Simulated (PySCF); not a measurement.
**Where the electron goes**

Species: C5H6Cl2.
Numbering: `[CH2:1]=[CH:2][C:3](=[CH2:4])[CH:5]([Cl:6])[Cl:7]` (hydrogens: H8, H9 on C1; H10 on C2; H11, H12 on C4; H13 on C5)

Geometry (GFN2-xTB, Å), atoms numbered from 1 in this order:
```xyz
13
C5H6Cl2 angstrom
C      1.4475   -1.3259    0.3131
C      1.1001   -0.2184   -0.3312
C     -0.1826    0.4694   -0.2623
C     -0.4066    1.5768   -0.9731
C     -1.2767   -0.0563    0.6136
Cl    -0.7801   -0.0718    2.3281
Cl    -1.7771   -1.6944    0.1118
H      2.4290   -1.7500    0.1864
H      0.7892   -1.8515    0.9813
H      1.8142    0.2606   -0.9885
H      0.3520    1.9882   -1.6159
H     -1.3439    2.1046   -0.9383
H     -2.1695    0.5693    0.5572
```

The calculation used TDDFT wB97X-D/def2-SVPD, vertical, gas phase, core orbitals frozen in the response (PySCF).

Frontier orbitals with the atoms that hold most of them (Löwdin shares over 4%, at most four atoms; ? is withheld):

```tsv
orbital	ε (eV)	atoms
LUMO+2	1.91	Cl6 21%, Cl7 21%, C5 17%, C2 12%
LUMO+1	1.59	Cl7 34%, Cl6 33%, C5 23%
LUMO	0.34	C4 29%, C3 19%, C1 17%, C2 10%
HOMO	-9.01	?
HOMO-1	-10.49	?
HOMO-2	-10.54	Cl6 42%, Cl7 41%, C3 5%, C2 5%
HOMO-3	-10.93	Cl6 37%, Cl7 36%, C3 8%, C4 6%
```

(1) Which atoms hold the HOMO, and with what shares?

(2) Give the leading atoms of the HOMO-1.

(3) How does S1 compare with the orbital gap of 9.36 eV?

(4) Give energy, strength and leading configuration of S1, S2 and S3, and follow the Löwdin shares of the leading atoms from the occupied to the empty orbital.

## Answers

(1) C1 (bonded to C and 2 H) 27%; C2 (bonded to 2 C and H) 22%; C4 (bonded to C and 2 H) 21%; C3 (bonded to 3 C) 16%.

(2) Cl7 (bonded to C) 34%; Cl6 (bonded to C) 33%; C5 (bonded to C, 2 Cl and H) 10%; H13 (bonded to C) 6%. By element: chlorine 67%, carbon 10% or more, hydrogen 6% or more.

(3) S1 is at 5.72 eV (f = 0.424), 3.64 eV below the gap, made of HOMO→LUMO (96%). 

(4) 
- S1 (5.72 eV, f 0.424), HOMO→LUMO (96%): C1 27% → 17%, C2 22% → 10%, C4 21% → 29%, C3 16% → 19%
- S2 (6.43 eV, f 0.0005), HOMO-1→LUMO (89%): Cl7 34% → at most 10%, Cl6 33% → at most 10%, C4 at most 6% → 29%, C3 at most 6% → 19%
- S3 (6.52 eV, f 0.0000), HOMO→LUMO+1 (88%): C1 27% → at most 4%, C2 22% → at most 4%, Cl7 at most 15% → 34%, Cl6 at most 15% → 33%

Löwdin shares depend on the basis, the more so with diffuse functions.

One conformer stands for the species.

Time and hardware: the TDDFT wB97X-D/def2-SVPD run behind this (13 atoms in its input) needed 34 s of wall time on one thread (processor not recorded).
